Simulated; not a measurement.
Species: Og I. Configuration: [Rn] 5f14 6d10 7s1 7p6 7d1 (a chosen configuration; the ground configuration is not known).

All-electron calculation, Dirac Kohn-Sham, PBE, spin-unpolarised, spherical densities, point nucleus; open shells are shared between the two j in proportion to 2j + 1. Program: a radial shooting solver on a logarithmic mesh with Libxc functionals.

Energy parts (eV):
total: -1501997.71
kinetic: 2416630.92
electron-nucleus: -4416744.34
Hartree: 519693.24
exchange-correlation: -21577.53

Orbitals (lengths in bohr, moments of r in powers of bohr; <r^-3> diverges for s and p1/2):
orbital  occ.  eigenvalue (eV)      <r^2>  <r^-3>
1s1/2       2        -224871.2  0.0001120       -
2s1/2       2        -47054.01   0.001580       -
2p1/2       2        -45560.99  0.0009979       -
2p3/2       4        -30599.99   0.002156   91050
3s1/2       2        -12763.60    0.01069       -
3p1/2       2        -12125.12   0.009312       -
3p3/2       4        -8466.037    0.01537   25430
3d3/2       4        -7633.835    0.01117    4623
3d5/2       6        -7064.940    0.01266    2920
4s1/2       2        -3761.207    0.04823       -
4p1/2       2        -3462.523    0.04677       -
4p3/2       4        -2400.833    0.07071    7648
4d3/2       4        -1990.825    0.06645    1375
4d5/2       6        -1833.239    0.07294   833.4
4f5/2       6        -1297.677    0.06129   230.6
4f7/2       8        -1250.524    0.06409   206.3
5s1/2       2        -1045.308     0.1833       -
5p1/2       2        -912.0645     0.1896       -
5p3/2       4        -596.1067     0.2807    2274
5d3/2       4        -418.4701     0.3089   376.4
5d5/2       6        -376.4318     0.3385   223.4
6s1/2       2        -229.2792     0.7102       -
6p1/2       2        -178.4055     0.7931       -
5f5/2       6        -163.2116     0.4241   49.26
5f7/2       8        -153.4407     0.4439   43.41
6p3/2       4        -102.7592      1.241   515.5
6d3/2       4         -45.2008      1.780   64.77
6d5/2       6         -38.1696      2.011   36.77
7s1/2       1         -33.2028      3.455       -
7p1/2       2         -19.6769      4.585       -
7p3/2       4          -9.1780      8.552   62.29
7d3/2     0.4          -0.7345      54.54   1.520
7d5/2     0.6          -0.5892      71.22  0.6715

The highest occupied level is 7d5/2 at -0.589 eV. The density falls to 0.001 e/bohr^3 at r = 4.92 bohr.

Run time: the calculation behind this took 0.35 s on one thread (processor not recorded).
